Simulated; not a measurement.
Results of a calculation; reference values are marked as such.
Lr3+, 100 electrons, occupied as [Rn] 5f14 (the NIST ground configuration). Code: a radial shooting solver on a logarithmic mesh with Libxc functionals. Model: non-relativistic Kohn-Sham, BLYP, spin-unpolarised, spherical densities, point nucleus; relativity is left out, which matters for an element this heavy.

Radial electron density D(r) = 4 pi r^2 rho(r):

r (bohr)  D(r) (e/bohr)
0.00102           8.396
0.001361          13.92
0.00183           22.85
0.00246           36.29
0.003308          55.13
0.004412          78.27
0.005931          104.0
0.007975          125.2
0.01064           134.3
0.0143            130.3
0.01923           125.8
0.02564           141.3
0.03448           177.4
0.04635           195.6
0.06232           177.2
0.08312           175.0
0.1117            195.6
0.1502            162.7
0.2004            138.4
0.2694            149.7
0.3622            89.98
0.4831            54.25
0.6495            58.49
0.8733            36.07
1.174             18.09
1.566             9.718
2.105             3.297
2.831            0.5269
3.775           0.03494
5.076         0.0005772

D(r) has 5 maxima, at r = 0.0111, 0.0453, 0.113, 0.255, 0.609 bohr, and minima at 0.0185, 0.0731, 0.191, 0.479 bohr, inside which lie 1.89, 11.36, 31.44, 61.94 electrons.

The calculation behind this took 0.13 s (wall time) on one thread (processor not recorded).
